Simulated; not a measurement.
Initial-state core-level shifts of neutral livermorium when its valence configuration changes from [Rn] 5f14 6d10 7s2 7p4. All-electron calculation, Dirac Kohn-Sham, PBE, spin-unpolarised, spherical densities, point nucleus; open shells fill j = l - 1/2 first. Program: a radial shooting solver on a logarithmic mesh with Libxc functionals. Shifts are changes of the shell-averaged eigenvalues in eV (positive: less bound).

valence,2s,2p,4d,6s
5f13 6d10 7s2 7p5,-15.428,-15.454,-15.897,-9.890
5f14 6d10 7s1.5 7p4.5,-1.429,-1.426,-1.427,-1.406
5f14 6d10 7s1 7p5,-2.817,-2.809,-2.811,-2.769
5f13 6d10 7s1 7p6,-18.154,-18.172,-18.614,-12.551
5f14 6d9.5 7s2 7p4.5,-2.565,-2.565,-2.535,-2.427
5f12 6d10 7s2 7p6,-31.175,-31.228,-32.075,-19.776
5f14 6d10 7p6,-5.494,-5.478,-5.482,-5.391
5f13.5 6d10 7s2 7p4.5,-7.675,-7.688,-7.914,-4.947

Run times: 9 timed runs behind this needed 0.31 to 0.33 s of wall time each (median 0.32 s), on one thread (processor not recorded).
